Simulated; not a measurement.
Reactions of H5OPSSi, SMILES `O[SiH2]PS`.

Program: an electronic-structure code. Geometries: PBE0-D4/def2-TZVP. ΔE: electronic, gas phase. CCSD(T)/CBS adds triple-zeta CCSD(T) − MP2 to the extrapolated MP2 energy (def2 sets, frozen cores). This one scheme is used for every species. Functionals use def2-TZVPP. One conformer a species, not always the lowest.

```csv
reaction,ωB97M-V (kcal/mol),HF/CBS(def2) (kcal/mol),MP2/CBS(def2) (kcal/mol)
`O[SiH2]PS` + `CO[SiH2]N` → `CO[SiH2]N[SiH2]O` + `PS`,-12.5,-15.1,-11.9
`O[SiH2]PS` + `C[SiH2]N[SiH2]O` → `C[SiH2]NPS` + `O[SiH2][SiH2]O`,26.6,28.2,28.4
`O[SiH2]PS` + `O=C1C[SiH]1O` → `O=C1C[SiH]1[SiH2]O` + `OPS`,23.6,23.7,25.8
`O[SiH2]PS` + `[F][AlH][NH][SiH3]` → `O[SiH2][AlH][F]` + `[SiH3]NPS`,32.6,32.1,34.5
`O[SiH2]PS` + `C[SiH](O)O` → `OPS` + `C[SiH](O)[SiH2]O`,34.4,35.6,36.8
`O[SiH2]PS` + CH₃SH → `CS[SiH2]O` + `PS`,-11.2,-12.8,-11.5
```

Give the CCSD(T)/CBS values in the same order. (Estimate.)

The program gave: -12.0, 27.0, 23.4, 32.7, 34.9, -10.8 kcal/mol.

Largest T1 diagnostic: 0.017, for `O=C1C[SiH]1[SiH2]O`.

Wall-clock times of runs on species here: PBE0-D4/def2-TZVP vibrational analysis (12 runs), 7.5 s to 4 min each. They ran on 2 to 4 threads of various Arm Neoverse and Intel Xeon processors (where recorded). Some shared hosts; development build.
